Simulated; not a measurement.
Reaction (redistribution): `CB(F)F` + `C=C[SiH](O)O` → `C=CB(F)F` + `C[SiH](O)O`

Gas-phase electronic energies from the program, PBE0-D4/def2-TZVP geometries. CBS: MP2 limit from def2 TZ/QZ plus the TZ coupled-cluster correction, frozen cores. DFT in def2-TZVPP. One conformer a species, not always the lowest.

```
             level  ΔE (eV)
           r2SCANh    -0.10
SCS-MP2/def2-QZVPP    -0.08
```

(1) What does CCSD(T)/CBS give? (Best estimate.)

Largest T1 diagnostic among the species: 0.013.

Results:

(1) The calculation gave: -0.08 eV. The listed levels differ from it by -0.02, 0.00 eV.

Leaving LDA and LC-ωPBE aside and taking each functional with its dispersion term where it has one, the values, not all of them listed here, spread over 0.02 eV, from B97M-V to ωB97X-V.

CCSD(T)/CBS has its own doubt, a few kJ/mol and more with outer-core shells, so smaller differences from it don't rank the levels.

Wall times of runs on species here: PBE0-D4/def2-TZVP vibrational analysis (4 runs), 33 s to 2.3 min each. They ran on 2 to 4 threads of Arm Neoverse V1 or Arm Neoverse V2 (where recorded). Some shared hosts; development build.
